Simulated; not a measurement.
Effect of the nuclear size on the actinium ion Ac2+, [Rn] 7s1. Method: Dirac Kohn-Sham, exchange-only LDA, spin-unpolarised, spherical densities, finite nucleus; Fermi nuclear charge, rms radius 5.6697 fm; computed with a radial shooting solver on a logarithmic mesh with Libxc functionals. The rms radius is varied about that value; shifts are against it.

rms radius (fm)	total energy shift (eV)	density at nucleus (e/bohr^3)	1s1/2 shift (meV)	2s1/2 shift (meV)	5p1/2 shift (meV)	6s1/2 shift (meV)	6p1/2 shift (meV)	7s1/2 shift (meV)	7p1/2 (empty) shift (meV)
5.0971	-50.6	5.102e+06	-19800	-3230	-0.202	-8.43	0.633	-1.28	0.251
5.2331	-38.8	5.032e+06	-15200	-2470	-0.156	-6.46	0.485	-0.979	0.192
5.6697	0	4.825e+06	0.000	0.000	0.000	0.000	0.000	0.000	0.000
6.214	50.4	4.599e+06	19700	3210	0.215	8.39	-0.629	1.27	-0.250
6.3954	67.7	4.53e+06	26500	4320	0.291	11.3	-0.844	1.71	-0.335

Slopes of the eigenvalues against <r^2> in GHz/fm^2, as finite differences over the two radii next to the reference (eigenvalue slopes, not the field-shift constants of lines): 1s1/2 751000, 2s1/2 123000, 5p1/2 7.98, 6s1/2 320, 6p1/2 -24.0, 7s1/2 48.5, 7p1/2 (empty) -9.51.

Run times: 5 timed runs behind this took 0.2 to 0.21 s of wall time each (median 0.2 s), on one thread (processor not recorded).
